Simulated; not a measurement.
A nudged elastic band was laid between two geometries of AlCl$_{2}$H$_{5}$O$_{2}$Si (11 atoms, charge 0, multiplicity 1).

Level of theory: RKS PBE0-D4/def2-SVP.

```yaml
movable_images: 5
climbing_image: yes
spring: 5.0 eV/Å²
optimiser: quadratic models (default)
start_path: through a guess of the saddle point
force_threshold: 0.03 eV/Å
iteration_limit: 60
end_points: relaxed
```

Initial state:

```xyz
11
Properties=species:S:1:pos:R:3
Al -0.063 0.205 0.361
O -0.752 -0.649 1.685
H -1.386 -1.364 1.615
Cl 1.887 -0.322 -0.316
Cl -1.340 0.951 -1.148
O 0.404 1.632 1.559
Si 1.908 2.489 1.653
H 2.945 1.606 2.240
H 2.193 2.909 0.264
H 1.634 3.647 2.545
H -0.019 1.326 2.381
```

Final state:

```xyz
11
Properties=species:S:1:pos:R:3
Al 0.314 0.250 0.300
O -0.763 -0.498 1.753
H -1.707 -0.489 1.533
Cl 1.631 -1.259 -0.342
Cl -1.300 0.732 -0.992
O 0.934 1.501 1.293
Si 1.988 2.730 1.612
H 3.335 2.194 1.978
H 2.135 3.638 0.434
H 1.470 3.526 2.768
H -0.628 0.105 2.503
```

**Question.** Which bonds break or form, and what moves?

**Answer.** Bonds broken: O6–H11. Bonds formed: O2–H11.

**Question.** What energy profile does the band end with?

**Answer.** The run converged. The highest image is number 3 of 0 to 6, 0.258 eV above the first end and 0.486 eV above the last; the last end lies 0.228 eV below the first. A vibrational analysis at the climbing image gives one clearly imaginary mode, 948i cm⁻¹: a first-order saddle point. The orbitals stay closed-shell, which can raise the energy where a bond breaks towards radicals; this wasn't checked here.

```
image  path coordinate (Å)  energy (eV)  O6–H11 (Å)  O2–H11 (Å)
    0                 0.00        0.000        0.97        2.22
    1                 0.52        0.021        0.98        2.00
    2                 1.04        0.081        1.00        1.76
    3                 1.56        0.258        1.18        1.27
    4                 2.20       -0.142        1.85        0.99
    5                 2.83       -0.221        2.29        0.97
    6                 3.47       -0.228        2.42        0.97
```

**Question.** What is the geometry of the highest image?

**Answer.** 
```xyz
11
Properties=species:S:1:pos:R:3:forces:R:3
Al 0.038 0.285 0.118 0.00 0.00 0.00
O -0.580 -0.412 1.688 0.00 0.00 0.00
H -1.498 -0.615 1.894 0.00 0.00 0.00
Cl 1.708 -0.674 -0.723 0.00 0.00 0.00
Cl -1.491 0.955 -1.160 0.00 0.00 0.00
O 0.574 1.507 1.402 0.00 0.00 0.00
Si 1.901 2.466 1.818 0.00 0.00 0.00
H 3.027 1.608 2.280 0.00 0.00 0.00
H 2.289 3.236 0.606 0.00 0.00 0.00
H 1.476 3.381 2.914 0.00 0.00 0.00
H -0.035 0.694 2.003 0.00 0.00 0.00
```

**Question.** What are the harmonic wavenumbers there?

**Answer.** 948i, 34, 62, 85, 142, 153, 191, 239, 379, 402, 547, 572, 599, 703, 725, 745, 771, 940, 953, 975, 1020, 1255, 1953, 2259, 2265, 2276, 3936 cm⁻¹.

Run time: 4.3 min on 4 threads of Arm Neoverse V2, with other jobs on the host, peak memory 0.36 GiB.
